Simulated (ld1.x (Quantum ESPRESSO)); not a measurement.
Am (Z = 95): one change to a TM potential, before and after

americium, norm-conserving Troullier–Martins (Kleinman–Bylander form), made with ld1.x (Quantum ESPRESSO) 7.5 (revPBE, fully relativistic). Core [Rn], reference 5f7 6d0 7s1.75 7p0.25. Waves: 7p (bound): rc 3.40 bohr; 6d (bound, empty): rc 4.20 bohr; 5f (bound): rc 1.35 bohr; 7s (bound): rc 2.60 bohr. Local part: the s channel. Core correction: none.

Open shells are filled in proportion to 2j + 1 (rel_dist='average').

Change: local potential the p channel.

Cutoffs: the cutoffs (Ry, on a coarse ladder) from which the occupation-weighted sum of valence levels, in a spherical-Bessel basis at the reference potential, stays within 10 and 1 mRy of its value at 400 Ry; they do not see the model core or the augmentation charge, which bear on the density cutoff. Errors are all-electron minus pseudo energies relative to the spin-unpolarised reference configuration.

Task: Predict the effect on cutoff, ghosts and configuration errors.

Result: The potential gets neither clearly harder nor softer (140 Ry and 160 Ry → 140 Ry and 160 Ry); the bound ghosts move from p to s; the miss of the reference levels goes from 0.00 to 0.45 eV; the number of tests that count goes from 7 to 6; of the 6 tests that both files solve, the error grows in 6 and shrinks in 0 by more than 15 % and 0.3 meV (median size 154.6 → 211.1 meV). In the separable form a ghost depends on how the local part lies against the semilocal potential of the channel, so the choice of the local part can create or remove one. In the changed file the local p channel has no projectors, so it cannot carry the spin–orbit splitting, and the file is wrong for that shell.

```csv
quantity,base,changed
"cutoff, loose",140 Ry,140 Ry
"cutoff, tight",160 Ry,160 Ry
loose cutoff by channel (10 mRy a level),"p 8 Ry, f 110 Ry, s 8 Ry","s 8 Ry, f 110 Ry, p 6 Ry"
bound ghosts,p3/2,s
"largest miss of a reference level, eV",0.00,0.45
"tests counted (converged, no solver errors)",7 of 7,6 of 7
"error for 5f7 6d0 7s1 7p0, meV [ΔE 5.60 eV]",+23,+67
"error for 5f7 6d0 7s0 7p0, meV [ΔE 17.35 eV]",+286,+355
"error for 5f7 6d0 7s1.5 7p0, meV [ΔE 1.80 eV]",+2.0,+39
"error for 5f6 6d1 7s2 7p0, meV [ΔE 1.75 eV]",-382,-638
"error for 5f6 6d1 7s1 7p0, meV [ΔE 8.71 eV]",-420,-716
"error for 5f7 6d1 7s1 7p0, meV [ΔE 1.97 eV]",+22,+39
s: phases at 4.55 bohr within 0.05 rad from the reference energy up to (Ry; the scan ends near 5),0.4,0.8
p1/2: phases at 4.55 bohr within 0.05 rad from the reference energy up to (Ry; the scan ends near 5),1.3,n/a
p3/2: phases at 4.55 bohr within 0.05 rad from the reference energy up to (Ry; the scan ends near 5),0.9,n/a
d3/2: phases at 4.55 bohr within 0.05 rad from the reference energy up to (Ry; the scan ends near 5),0.6,0.5
d5/2: phases at 4.55 bohr within 0.05 rad from the reference energy up to (Ry; the scan ends near 5),0.7,0.5
f5/2: phases at 4.55 bohr within 0.05 rad from the reference energy up to (Ry; the scan ends near 5),0.4,n/a
f7/2: phases at 4.55 bohr within 0.05 rad from the reference energy up to (Ry; the scan ends near 5),n/a,n/a
```

Changed file: Tests not counted: 5f7 6d0 7s2 7p0 (solver errors, printed error +25 meV). These tests converged, but a pseudo level misses the all-electron one widely, so the file describes the atom poorly there or has found another state: 5f7 6d0 7s1 7p0: empty 7p by 4.0 eV; 5f7 6d0 7s0 7p0: empty 7p by 7.6 eV; 5f7 6d0 7s1.5 7p0: empty 7p by 2.4 eV; 5f6 6d1 7s2 7p0: 5f by 1.7 eV (a node warning on the way); 5f6 6d1 7s1 7p0: empty 7p by 4.3 eV. A true bound ghost makes a file unfit for plane-wave use even where its test errors are small: the radial tests pick states by their node count and pass the ghost by.

Of two timed runs behind this, the shorter needed 3 s of wall time and the longer 3.2 s, on one thread (processor not recorded).
